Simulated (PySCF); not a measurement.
C₂H₉AlN₂O (SMILES C[N](C)[Al]([NH2])[OH]), singlet, geometry from GFN2-xTB (such geometries of metal compounds can be far from the true shape).

PySCF was given this input:
```python
from pyscf import gto, scf, dft, solvent

mol = gto.Mole()
mol.atom = '''
    Al   -0.47460588   -0.18264857   -0.60935896
    O    -0.86398998   -1.73934407   -0.95592230
    H    -1.03661371   -2.65926388   -1.08373339
    N    -1.12228499    1.13519739   -1.61373701
    H    -1.72911278    0.95459136   -2.39993364
    H    -0.96949907    2.12679433   -1.52719623
    N     0.60810011    0.17937290    0.78856619
    C     1.19457532   -0.81463438    1.66190888
    C     0.98879709    1.52394211    1.15720164
    H     2.29156331   -0.77153953    1.63240225
    H     0.88029890   -0.66311874    2.70320245
    H     0.87670441   -1.80637336    1.34344010
    H     0.66581154    1.76298167    2.17925269
    H     2.07791379    1.65667777    1.11019381
    H     0.52378979    2.23059584    0.47294919
'''
mol.basis = '6-31g'
mol.verbose = 4
mol.build()

mf = dft.RKS(mol)
mf.xc = 'pbe'
mf = mf.PCM()
mf.with_solvent.method = 'COSMO'
mf.with_solvent.eps = 19.264
mf.kernel()
mf.analyze()
```

### Question
Predict the number of basis functions from PySCF with PBE/6-31G, COSMO(2-propanol).

### Answer
76

### Question
Estimate the HOMO-LUMO gap that PBE/6-31G, COSMO(2-propanol) returns for this input.

### Answer
3.92 eV

### Question
Predict the dipole moment from PBE/6-31G, COSMO(2-propanol).

### Answer
0.55 D

### Question
What is the computed nuclear repulsion energy (PBE/6-31G, COSMO(2-propanol))?

### Answer
302.6315 Eh

### Question
Predict the HOMO energy from PBE/6-31G, COSMO(2-propanol).

### Answer
-4.23 eV

### Question
Give the total energy at the level PBE/6-31G, COSMO(2-propanol).

### Answer
-508.3179 Eh
